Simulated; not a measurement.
Reactions of `OB([SiH3])C(F)Cl`.

Isolated molecules relaxed with PBE0-D4/def2-TZVP; ΔE leaves out vibrations. CBS: MP2 limit from def2 TZ/QZ plus the TZ coupled-cluster correction, frozen cores. This one scheme is used for every species. DFT in def2-TZVPP. One conformer a species, not always the lowest.

```
                                                                                     reaction  ωB97X-V (eV)  B2PLYP (eV)
                                        `OB([SiH3])C(F)Cl` + `OCF` → `OB([SiH3])OCF` + `FCCl`         -1.27        -1.31
                                                        `OB([SiH3])C(F)Cl` → `OCB(F)[SiH2]Cl`         -1.50        -1.51
                                       `OB([SiH3])C(F)Cl` + silanol → disiloxane + `OBC(F)Cl`         -1.37        -1.46
                                               `OB([SiH3])C(F)Cl` + H₂ → `OB([SiH3])CF` + HCl         -0.79        -0.83
                                            `OB([SiH3])C(F)Cl` + H₂O → `OC(F)Cl` + `OB[SiH3]`          0.29         0.30
                          `OB([SiH3])C(F)Cl` + `OBN[SiH3]` → `OBN([SiH3])[SiH3]` + `OBC(F)Cl`         -0.78        -0.81
                                                   `OB([SiH3])C(F)Cl` → `OBC(F)Cl` + `[SiH2]`          2.25         2.05
`OB([SiH3])C(F)Cl` + `FC([SiH3])O[SiH3]` → `OB([SiH3])O[SiH3]` + `F[C@@H]([SiH3])[C@@H](F)Cl`         -1.73        -1.75
                                            `OB([SiH3])C(F)Cl` + H₂O → `OB(O)[SiH3]` + `FCCl`         -1.30        -1.37
                                  `OB([SiH3])C(F)Cl` + silanol → `OB([SiH3])O[SiH3]` + `FCCl`         -1.45        -1.48
```

Give the CCSD(T)/CBS values in the same order. (Best estimate.)

The program gave: -1.26, -1.53, -1.40, -0.80, 0.42, -0.83, 2.12, -1.80, -1.25, -1.44 eV.

Largest T1 diagnostic: 0.014, for `OB[SiH3]`.

Wall-clock times of runs on species here (2 to 13 atoms): PBE0-D4/def2-TZVPP single point (21 runs), 0.05 to 4.6 s each; wB97X-V/def2-TZVPP single point (21 runs), 0.15 to 11 s each; PBE0-D4/def2-TZVP relaxation (20 runs), 0.15 s to 1.9 min each; PBE0-D4/def2-TZVP vibrational analysis (14 runs), 0.15 s to 3.3 min each; CCSD(T)/def2-TZVPP single point (21 runs), 0.1 s to 5.8 min each. They ran on 2 to 4 threads of various Arm Neoverse and Intel Xeon processors (where recorded). Some hosts were shared with other jobs. The program was a development build.
